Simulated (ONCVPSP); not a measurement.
Logarithmic derivatives: neptunium, ONCV

- Element: neptunium
- Generator: ONCVPSP 4.0.1
- Type: optimised norm-conserving Vanderbilt (ONCV)
- Functional: PBEsol
- Relativity: scalar-relativistic
- Frozen core: [Rn]
- Valence charge: 7
- Reference configuration: 5f4 6d2 7s1
- Partial waves: 7s: rc 3.75 bohr, ncon 4, nbas 7, qcut 1.3 1/bohr, 2 projectors, debl 3.4 Ha; p scattering state at 0.19 Ha: rc 4.05 bohr, ncon 4, nbas 7, qcut 1.6 1/bohr, 2 projectors, debl 2.6 Ha; 6d: rc 3.35 bohr, ncon 3, nbas 7, qcut 5.3 1/bohr, 2 projectors, debl 0.5 Ha; 5f: rc 1.15 bohr, ncon 4, nbas 7, qcut 8.5 1/bohr, 2 projectors, debl 1.6 Ha
- Local potential: polynomial inside 1.05 bohr (lpopt 5, dvloc0 0 Ha)
- Core correction: polynomial model core, fcfact 0.15

In the p channel the program set the typed energies aside and used 0.050, 2.650 Ha.

The phase is arctan(r·R′/R) of the radial function R(r), unwrapped; energies in Ha, scanned from -2 to 5 Ha. A pole is an energy at which the radial function vanishes at the test radius. The pseudo phase is shifted by a multiple of π to meet the all-electron one at the reference energy, and phase errors are pseudo minus all-electron; the curves can meet again beyond the range given. Levels narrower than the energy grid can be missing from the lists of poles. n/a: not evaluated, since a narrow level or a reset projector energy made the automatic matching unsafe.

```tsv
channel	radius (bohr)	reference energy (Ha)	poles, all-electron	poles, pseudo	unbroken range about the reference energy with phases within 0.05 rad	phase error 1 Ha above the reference energy (rad)
s	3.81	-0.15	0.35, 2.58	-0.49, 0.34, 2.52, 4.13	n/a	n/a
p	4.12	0.05	-0.84, 0.65, 2.66	0.54, 0.97, 2.66, 4.34	-0.7 to 0.5	-3.039
d	3.40	-0.07	0.24, 2.44	0.24, 2.43	below 3.5	+0.001
f	1.17	-0.13	3.79	3.80	the whole range	-0.000
```

Note: ghosts flagged at negative energy: s at -355.4 eV, s at -13.5 eV, p at -255.1 eV, f at -5899.3 eV (a further GHOST(-) flag falls on a real empty level of the atom); GHOST(+) flagged for d at 2.71 eV, p at 22.5 eV, s at 113.8 eV. A true bound ghost makes a file unfit for plane-wave use.

Phases in the f channel:

| E (Ha) | all-electron | pseudo |
| --- | --- | --- |
| -1.98 | 0.385 | 0.385 |
| -1.62 | 0.127 | 0.127 |
| -1.26 | -0.174 | -0.174 |
| -0.90 | -0.474 | -0.474 |
| -0.54 | -0.728 | -0.728 |
| -0.18 | -0.923 | -0.923 |
| 0.18 | -1.068 | -1.068 |
| 0.54 | -1.176 | -1.176 |
| 0.90 | -1.259 | -1.259 |
| 1.26 | -1.325 | -1.325 |
| 1.62 | -1.378 | -1.378 |
| 1.98 | -1.422 | -1.422 |
| 2.34 | -1.459 | -1.459 |
| 2.70 | -1.491 | -1.491 |
| 3.06 | -1.520 | -1.520 |
| 3.42 | -1.546 | -1.546 |
| 3.78 | -1.570 | -1.570 |
| 4.14 | -1.592 | -1.592 |
| 4.50 | -1.614 | -1.613 |
| 4.86 | -1.635 | -1.634 |

The phases are scanned on a grid, which can step over a narrow ghost, so a range of agreement may be shorter than given.

The ONCVPSP run behind this took 8.7 s of wall time on one thread (processor not recorded).
